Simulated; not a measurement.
Reactions of CH₈N₂OSi (`NC[SiH](N)O`).

Calculated with an electronic-structure code (gas phase, PBE0-D4/def2-TZVP geometries, no zero-point term in ΔE). CBS: MP2 limit from def2 TZ/QZ plus the TZ coupled-cluster correction, frozen cores. DFT in def2-TZVPP. Elements past krypton have def2 core potentials. For Br, Ge, Zr outer-core shells are correlated without core-valence functions, which leaves a few kJ/mol of doubt a bond. Scalar relativity is left out up to krypton. Each species was taken in one conformer, which may not be the lowest.

```
                                                                               reaction  MP2/CBS(def2) (eV)  PBE0-D4 (eV)
         `NC[SiH](N)O` + `[OH][GeH]1[O][AlH]1` → `NC[SiH](O)O` + `[NH2][GeH]1[O][AlH]1`               -0.23         -0.21
              `NC[SiH](N)O` + `N[SiH2]O[SiH](N)F` → `N[SiH2]O[SiH](N)O` + `NC[SiH](N)F`               -0.03         -0.05
`NC[SiH](N)O` + `[F][Zr]([Cl])([Cl])[Br]` → `NC[SiH](O)Br` + `[NH2][Zr]([F])([Cl])[Cl]`                0.51          0.44
             `NC[SiH](N)O` + `N[SiH]([SiH3])Cl` → `N[Si@H](Cl)[Si@@H](N)O` + `NC[SiH3]`                0.16          0.15
                      `NC[SiH](N)O` + `FC1=N[SiH2]S1` → `NC[SiH](N)F` + `OC1=N[SiH2]S1`               -0.90         -0.85
                                      `NC[SiH](N)O` + `NBCBr` → `N[SiH](O)CBr` + `NBCN`                0.24          0.24
```

(1) Give the CCSD(T)/CBS values in the same order. (Best estimate.)

Largest T1 diagnostic: 0.016, for `[NH2][Zr]([F])([Cl])[Cl]`.

Answers

(1) The calculation gave: -0.23, -0.03, 0.50, 0.17, -0.86, 0.23 eV.

Wall-clock times of runs on species here (5 to 14 atoms): PBE0-D4/def2-TZVPP single point (18 runs), 1.9 to 14 s each on 2 to 4 threads, plus one NVIDIA H100 GPU for 3 of the runs; PBE0-D4/def2-TZVP vibrational analysis (11 runs), 45 s to 3.4 min each on 2 to 4 threads. They ran on various AMD EPYC, Arm Neoverse and Intel Xeon processors (where recorded). Some hosts and some GPUs were shared with other jobs. The program was a development build.
